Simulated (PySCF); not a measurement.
Isomers of C8H10N2Si, from PBE0-D3(BJ)/def2-SVP geometry optimisation, gas phase (PySCF). One conformer each, no zero-point energy, no frequencies.

Task: Which isomer lies lower at this level?
A. `C=C(C)C#Cc1nccn1[SiH3]`: A = 1732, B = 524.9, C = 405.8 MHz, dipole 3.16 D
B. `[CH:1]#[C:2][c:3]1[cH:4][n:5]([SiH2:6][CH:7]2[CH2:8][CH2:9]2)[cH:10][n:11]1` with C4–N5–Si6–C7 -159°, N5–Si6–C7–C8 -151°: A = 3744, B = 420.3, C = 385.9 MHz, dipole 4.90 D

Result: A. That is `C=C(C)C#CC1=NC=CN1[SiH3]`, 4.8 kcal/mol below the other.

```
                 SMILES                                                                mapped SMILES      E (Eh)  relative (kcal/mol)  relative (kJ/mol)  dipole (D)
 C=C(C)C#Cc1nccn1[SiH3]     [CH2:1]=[C:2]([CH3:3])[C:4]#[C:5][c:6]1[n:7][cH:8][cH:9][n:10]1[SiH3:11]  -708.80571                  0.0                0.0        3.16
C#Cc1cn([SiH2]C2CC2)cn1  [CH:1]#[C:2][c:3]1[cH:4][n:5]([SiH2:6][CH:7]2[CH2:8][CH2:9]2)[cH:10][n:11]1  -708.79798                  4.8               20.3        4.90
```

As drawn, the lower has a C=C bond outside aromatic rings, which the higher lacks; the higher has a three-membered ring and an Si–C bond, which the lower lacks.

Cost: of two timed runs behind this (PBE0-D3(BJ)/def2-SVP geometry optimisation; inputs of 21 atoms), the shorter needed 3.1 min of wall time and the longer 8 min, on one thread of Arm Neoverse N1 or Arm Neoverse V2. The hosts were shared, so the times are rough.
